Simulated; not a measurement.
Consider the cleavage of the Si–B bond: `FB([SiH3])Br` + `CB1CN1` → `CB1CN1[SiH3]` + `FBBr`.

Computed with an electronic-structure code on PBE0-D4/def2-TZVP structures; ΔE is electronic, products minus reactants. CCSD(T)/CBS is the MP2 limit (def2-TZVPP, def2-QZVPP) plus CCSD(T) − MP2 in def2-TZVPP, frozen cores. Functionals use def2-TZVPP. B3LYP here is the variant with VWN-RPA as its local correlation; programs differ in this. For Br outer-core shells are correlated without core-valence functions, which leaves a few kJ/mol of doubt a bond. Scalar relativity is left out up to krypton.

CCSD(T)/CBS gives -91.9 kJ/mol.

(1) Another level gave -86.1 kJ/mol. Which?
A. SCS-MP2/def2-TZVPP
B. r2SCAN/def2-TZVPP
C. B3LYP-D4/def2-TZVPP
D. PBE0/def2-TZVPP

Largest T1 diagnostic among the species: 0.012.

## Answers

(1) B. r2SCAN -86.1, SCS-MP2/def2-TZVPP -103.0, B3LYP-D4 -91.7, PBE0 -78.4 kJ/mol.

From PBE to PBE0 (25 % exact exchange), in def2-TZVPP and without D4, ΔE moves by −7.5 kJ/mol. In def2-TZVPP, CCSD(T) changes the Hartree–Fock value by +19.0 kJ/mol (the triples alone add +2.1 kJ/mol) and MP2 changes it by +9.9 kJ/mol.

CCSD(T)/CBS has its own doubt, a few kJ/mol and more with outer-core shells, so smaller differences from it don't rank the levels.

Wall times of runs on species here (4 to 13 atoms): PBE0-D4/def2-TZVPP single point (4 runs), 1.9 to 2.8 s each on 2 to 4 threads; PBE0-D4/def2-TZVP vibrational analysis (3 runs), 65 s to 2 min each on 2 threads. They ran on various Arm Neoverse and Intel Xeon processors (where recorded). Some hosts were shared, so the times are rough. The program was a development build.
